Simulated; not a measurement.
Cm5+, configuration [Rn] 5f5.

All-electron calculation, scalar-relativistic Kohn-Sham, LDA (Slater exchange, VWN5 correlation), spin-polarised, spherical densities, finite nucleus; open shells are filled with parallel spins first (spin-orbit coupling, left out, can overturn this in heavy ions); Fermi nuclear charge, rms radius 5.8153 fm. Program: a radial shooting solver on a logarithmic mesh with Libxc functionals.

Energy parts (hartree):
total: -31179.3699
kinetic: 37297.6720
electron-nucleus: -79311.6309
Hartree: 11327.2637
exchange-correlation: -492.6748

Orbitals (lengths in bohr, moments of r in powers of bohr; <r^-3> diverges for s and p1/2):
orbital,occ.,eigenvalue (hartree),<r^-3>
1s down,1,-4728.479,-
1s up,1,-4728.479,-
2s up,1,-900.8523,-
2s down,1,-900.8508,-
2p up,3,-737.9891,57000
2p down,3,-737.9878,57000
3s up,1,-232.3512,-
3s down,1,-232.3265,-
3p up,3,-187.5849,14060
3p down,3,-187.5593,14060
3d up,5,-151.0892,1501
3d down,5,-151.0684,1501
4s up,1,-62.38254,-
4s down,1,-62.36431,-
4p up,3,-47.77285,3784
4p down,3,-47.75590,3783
4d up,5,-33.90752,371.5
4d down,5,-33.88884,371.5
4f up,7,-19.53075,84.60
4f down,7,-19.50466,84.62
5s up,1,-15.96624,-
5s down,1,-15.88533,-
5p up,3,-11.32847,949.2
5p down,3,-11.22830,955.8
5d up,5,-6.66699,78.04
5d down,5,-6.55158,78.61
6s up,1,-4.11962,-
6s down,1,-4.01852,-
6p up,3,-2.90047,183.1
6p down,3,-2.82514,176.2
5f up,5,-2.36891,10.04
5f down,0,-2.25502,9.915
6d up,0,-1.73235,11.24
6d down,0,-1.69118,10.60
7s up,0,-1.56748,-
7s down,0,-1.54533,-

The highest occupied level is 5f up at -64.461 eV. The electron density at the nucleus is 9.607e+06 e/bohr^3 (large components only). The density falls to 0.001 e/bohr^3 at r = 3.15 bohr. The spin density at the nucleus is -17.10 e/bohr^3 (1s 0.03, 2s -3.64, 3s -15.73, 4s 11.38, 5s -62.09, 6s 52.94). Spin moment in Bohr magnetons: 5. For comparison, the ionisation energy in NIST's Atomic Spectra Database is 69 eV (theoretical). In exact Kohn-Sham theory the highest level is minus the ionisation energy, but local and semilocal functionals leave it too shallow, through self-interaction and a potential that decays too fast; potentials with the right tail come closer.

Timing: the run behind this took 0.32 s (wall time) on one thread (processor not recorded).
